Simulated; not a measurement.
Reactions of `N#CBF`.

Program: an electronic-structure code. Geometries: PBE0-D4/def2-TZVP. ΔE: electronic, gas phase. CCSD(T)/CBS adds triple-zeta CCSD(T) − MP2 to the extrapolated MP2 energy (def2 sets, frozen cores). Small cases extrapolate CCSD(T) itself. DFT in def2-TZVPP. For As outer-core shells are correlated without core-valence functions, which leaves a few kJ/mol of doubt a bond. Scalar relativity is left out up to krypton. One conformer a species, not always the lowest.

```json
{"reaction": "`N#CBF` + `[AsH3]` → `FB[AsH2]` + `C#N`", "CCSD(T)/CBS(def2) (kJ/mol)": "27"}
{"reaction": "`N#CBF` + `OCS` → `FBOCS` + `C#N`", "CCSD(T)/CBS(def2) (kJ/mol)": "-116"}
{"reaction": "`N#CBF` + `OC(F)[SiH3]` → `N#COC(F)[SiH3]` + `BF`", "CCSD(T)/CBS(def2) (kJ/mol)": "?"}
{"reaction": "`N#CBF` + NH₃ → `NBF` + `C#N`", "CCSD(T)/CBS(def2) (kJ/mol)": "?"}
{"reaction": "`N#CBF` + `[SiH3]S` → `N#CS[SiH3]` + `BF`", "CCSD(T)/CBS(def2) (kJ/mol)": "78"}
{"reaction": "`N#CBF` + `C[Si](C)(C)O` → `C[Si](C)(C)OBF` + `C#N`", "CCSD(T)/CBS(def2) (kJ/mol)": "-119"}
```

Fill in the missing values. (An estimate is asked.)

Computed: `N#CBF` + `OC(F)[SiH3]` → `N#COC(F)[SiH3]` + `BF`: +140.2 kJ/mol; `N#CBF` + NH₃ → `NBF` + `C#N`: -94.3 kJ/mol.

Largest T1 diagnostic: 0.015, for `N#CBF`.

Extrapolated directly: `N#CBF` + NH₃ → `NBF` + `C#N`.

Wall-clock times of runs on species here: PBE0-D4/def2-TZVP vibrational analysis (13 runs), 2.1 s to 5.4 min each. They ran on 2 threads of various AMD EPYC, Arm Neoverse and Intel Xeon processors (where recorded), plus one NVIDIA H100 GPU for one of the runs. Some shared hosts and GPUs; development build.
